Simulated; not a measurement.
Values are calculated unless marked as measured or tabulated.
Neutral livermorium, configuration [Rn] 5f14 6d10 7s2 7p2 6f2 (a chosen configuration; the ground configuration is not known). Code: a radial shooting solver on a logarithmic mesh with Libxc functionals. Model: scalar-relativistic Kohn-Sham, RPBE, spin-polarised, spherical densities, finite nucleus; open shells are filled with parallel spins first (spin-orbit coupling, left out, can overturn this in heavy ions); Fermi nuclear charge, rms radius 6.12 fm (estimated from 0.836 A^(1/3) + 0.57 fm).

Local quantities along the radius. ELF = 1/(1 + alpha^2) is the electron localisation function; alpha = (tau - tau_W)/tau_unif compares the Pauli kinetic energy density with that of the uniform gas (summed over spins). tau is taken from the large components.

```
   r/bohr * ELF (the largest magnitude, 1, reaches the edge; | marks zero)
 0.000883 |                                                      *
 0.001256 |                                                      *
   0.0018 |                                                      *
 0.002559 |                                                      *
 0.003668 |                                                     *
 0.005215 |                                                   *
 0.007475 |                                       *
  0.01063 |                    *
  0.01523 |                    *
  0.02166 |                                    *
  0.03105 |                                        *
  0.04415 |                       *
  0.06328 |                       *
  0.08998 |                                     *
    0.129 |                    *
   0.1834 |                               *
   0.2628 |                                *
   0.3737 |                  *
   0.5357 |                                  *
   0.7617 |                       *
    1.083 |                             *
    1.552 |                            *
    2.207 |                        *
    3.164 |                   *
    4.499 |*
    6.448 |*
    9.169 |  *
    13.14 | *
    18.69 *
    26.78 *
```

On this mesh the ELF has minima near r = 0.013, 0.053, 0.15, 0.37, 0.76 bohr, which separate the shells, and maxima near 0.026 (0.75), 0.090 (0.69), 0.22 (0.70), 0.54 (0.64), 1.3 (0.57).

Cost: the run behind this took 0.69 s of wall time on one thread (processor not recorded).
